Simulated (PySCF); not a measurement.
Constitutional and geometric isomers with formula CH6Si3. All species are isolated molecules in the gas phase. One relaxed conformer stands for each flexible species; it need not be the lowest. Strings in code marks are SMILES.

The S1–T1 gap (TDA) from two functionals at the same geometries (PBE0-D3(BJ)/def2-TZVP), both in PySCF: PBE-D3(BJ)/def2-TZVP and PBE0-D3(BJ)/def2-TZVP. Excitations are Tamm–Dancoff values on a coarser integration grid. The basis has no diffuse functions, so Rydberg states are missing or too high.

```json
[
 {"species": "`C1[SiH]=[SiH][SiH2]1`", "PBE0-D3(BJ)/def2-TZVP (eV)": "2.08"},
 {"species": "`C1=[SiH][SiH2][SiH2]1`", "PBE0-D3(BJ)/def2-TZVP (eV)": "1.88"},
 {"species": "`[SiH2]=C=[SiH][SiH3]`", "PBE0-D3(BJ)/def2-TZVP (eV)": "0.88"},
 {"species": "`C=[Si]1[SiH2][SiH2]1`", "PBE0-D3(BJ)/def2-TZVP (eV)": "1.46"},
 {"species": "`C[SiH]1[SiH]=[SiH]1`", "PBE0-D3(BJ)/def2-TZVP (eV)": "1.72"},
 {"species": "`C[Si]1=[SiH][SiH2]1`", "PBE0-D3(BJ)/def2-TZVP (eV)": "1.71"},
 {"species": "`[SiH2]=C1[SiH2][SiH2]1`", "PBE0-D3(BJ)/def2-TZVP (eV)": "0.85"},
 {"species": "`[SiH2]=C[SiH]=[SiH2]` (Si–C–Si–Si torsion 48°)", "PBE0-D3(BJ)/def2-TZVP (eV)": "1.43"}
]
```

Question: What does PBE-D3(BJ)/def2-TZVP give for each?

Answer: 
- `C1[SiH]=[SiH][SiH2]1`: 1.98
- `C1=[SiH][SiH2][SiH2]1`: 1.39
- `[SiH2]=C=[SiH][SiH3]`: 0.71
- `C=[Si]1[SiH2][SiH2]1`: 1.17
- `C[SiH]1[SiH]=[SiH]1`: 1.59
- `C[Si]1=[SiH][SiH2]1`: 1.58
- `[SiH2]=C1[SiH2][SiH2]1`: 0.42
- `[SiH2]=C[SiH]=[SiH2]` (Si–C–Si–Si torsion 48°): 1.13
Over these rows, drawn at random from the members with no instability flagged (it was tested for open shells, ions and some series alone), PBE minus PBE0-D3(BJ): mean -0.25 eV, from -0.49 eV to -0.11 eV.
